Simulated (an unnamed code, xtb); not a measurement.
One start relaxed at several levels (xtb for GFN2-xTB, else the unnamed code in def2-TZVP; the unnamed code runs restricted): C2H10OSi2 (intended: SMILES OCC([SiH3])[SiH3]), torsions set: O1-C2-C3-Si4 = 60 deg, H6-O1-C2-C3 = -60 deg, Si5-C3-Si4-H10 = 60 deg.

```xyz
15

O     -0.3780     0.6118    -1.8572
C     -1.1245    -0.2022    -0.9947
C     -0.3646    -0.4106     0.3182
Si    -0.0383     1.2212     1.1877
Si     1.2785    -1.2554    -0.0005
H     -0.2509     1.4735    -1.3817
H     -1.3263    -1.1843    -1.4806
H     -2.0985     0.2939    -0.7820
H     -0.9621    -1.0591     0.9932
H      0.8053     2.0727     0.3358
H      0.6485     0.9693     2.4634
H     -1.3140     1.9034     1.4507
H      1.0432    -2.5553    -0.6460
H      2.1021    -0.4137    -0.8814
H      1.9794    -1.4652     1.2751
```
Charge 0, spin multiplicity 1.

Bonds are judged by distance (1.2 times the sum of covalent radii, 1.32 for bridging hydrogen, 1.5 where pieces are held stiffly; atoms across a flat four-ring of two O, N, S or halogen bridges, and doubly bridged s-block atoms, are not joined).

```tsv
level	first stationary point	lowering from it (kcal/mol)	final structure	point group	C–C bonds (Å)	C–O bonds (Å)	C–Si bonds (Å)	lowest mode (cm⁻¹)	rough cost (core-s, shared machine)
GFN2-xTB	minimum	0.0	same bonds	C1	1.527	1.409	1.903 to 1.912	69	-
PBE	minimum	0.0	same bonds	C1	1.544	1.429	1.892 to 1.901	87	700
PBE0	minimum	0.0	same bonds	C1	…	…	…	92	2000
```

Q: Estimate the withheld PBE0 entries.

A: 
- PBE0, C–C bonds (Å): 1.535
- PBE0, C–O bonds (Å): 1.412
- PBE0, C–Si bonds (Å): 1.880 to 1.888

PBE: Another start of this set ends 0.65 kcal/mol lower at this level (same bonds; that end against this one: another conformation, O–C–C–Si torsions 46/170° against 48/77°; C1).
PBE0: Another start of this set ends 0.65 kcal/mol lower at this level (same bonds; that end against this one: another conformation, O–C–C–Si torsions 50/174° against 48/77°; C1).
